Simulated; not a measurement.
Values are calculated unless marked as measured or tabulated.
Species: Ni3+. Configuration: [Ar] 3d7.

Level of theory: non-relativistic Kohn-Sham, r2SCAN, spin-unpolarised, spherical densities, point nucleus; meta-GGA in the generalised Kohn-Sham scheme (a radial shooting solver on a logarithmic mesh with Libxc functionals).

Energy parts (hartree):
part                       energy
total                 -1505.82613
kinetic                1504.77885
electron-nucleus      -3557.89673
Hartree                 609.13073
exchange-correlation    -61.83897

Orbitals (lengths in bohr, moments of r in powers of bohr; <r^-3> diverges for s and p1/2):
orbital  occ.  eigenvalue (hartree)       <r^4>  <r^-3>     <r^2>
1s          2             -300.9236  0.00004153       -  0.004033
2s          2             -37.23311    0.009124       -   0.07244
2p          6             -32.62935    0.006683   598.1   0.05749
3s          2              -5.55773      0.6535       -    0.6379
3p          6              -4.12371      0.8478   76.50    0.7018
3d          7              -1.74435       2.277   7.856    0.9982
4s          0              -1.17106       41.52       -     5.252
4p          0              -0.88528       75.93   7.490     7.046

The highest occupied level is 3d at -47.466 eV. Virial ratio -V/T = 2.00070.

The calculation behind this needed 0.06 s on one thread (processor not recorded).
